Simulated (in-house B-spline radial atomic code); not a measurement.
Radial electron density of Rf VII (Rf6+), [Xe] 4f14 (5d3/2)3 (5d5/2)6 5f13 6s2 6p6. Level of theory: Dirac-Hartree-Fock, average of the jj configuration, Fermi nucleus of rms radius 5.95324 fm; calculated with a radial B-spline atomic code at the basis-set limit.

Columns: r (bohr), 4πr²n(r) (electrons per bohr), bar.

```
0.000192    5.404 #
0.000239    7.438 ##
0.000296    10.04 ##
0.000368    13.47 ###
0.000456    17.83 ####
0.000566    23.44 #####
0.000702    30.52 ######
0.000872    39.42 ########
 0.00108    50.22 ###########
 0.00134    63.33 #############
 0.00167    79.08 #################
 0.00207    96.52 ####################
 0.00256    115.2 ########################
 0.00318    134.6 #############################
 0.00395    152.5 ################################
  0.0049    166.5 ###################################
 0.00608    174.5 #####################################
 0.00755    174.6 #####################################
 0.00937    167.6 ####################################
  0.0116    157.3 #################################
  0.0144    150.3 ################################
  0.0179    154.3 #################################
  0.0222    171.6 ####################################
  0.0276    194.9 #########################################
  0.0342    207.3 ############################################
  0.0424      198 ##########################################
  0.0527    176.4 #####################################
  0.0654    170.7 ####################################
  0.0811    191.7 #########################################
   0.101    207.5 ############################################
   0.125    182.8 #######################################
   0.155      144 ###############################
   0.192    142.5 ##############################
   0.239      158 #################################
   0.296    131.9 ############################
   0.368    80.92 #################
   0.456    58.82 ############
   0.566    57.89 ############
   0.702    49.33 ##########
   0.872    34.55 #######
    1.08    22.61 #####
    1.34    13.07 ###
    1.67    5.607 #
    2.07     1.63 
    2.57   0.2776 
    3.18  0.02553 
    3.95 0.0009899 
     4.9 1.402e-05
```

On this grid the curve has 4 maxima, near 0.00755, 0.0342, 0.101, 0.239 bohr.

The 5f5/2 radial function P(r) = rR(r), positive near the nucleus, with its small component Q(r) (sign convention: Q ≈ (P' + κP/r)/2c):

```
r (bohr)          P          Q
  0.0144   0.001402    0.00193
  0.0222   0.005897   0.005476
  0.0342    0.02301    0.01391
  0.0527    0.07945    0.03008
  0.0811     0.2257      0.051
   0.125     0.4808    0.05973
   0.192     0.6428    0.03505
   0.296     0.2688   -0.01088
   0.456    -0.6456   -0.03238
   0.702     -1.184   -0.01928
    1.08     -0.871  -0.004456
    1.67    -0.3265  5.237e-05
    2.57   -0.05515  0.0001846
    3.95  -0.002661  1.483e-05
```

Time and hardware: the run behind this took 1.6 s of wall time on one thread (processor not recorded).
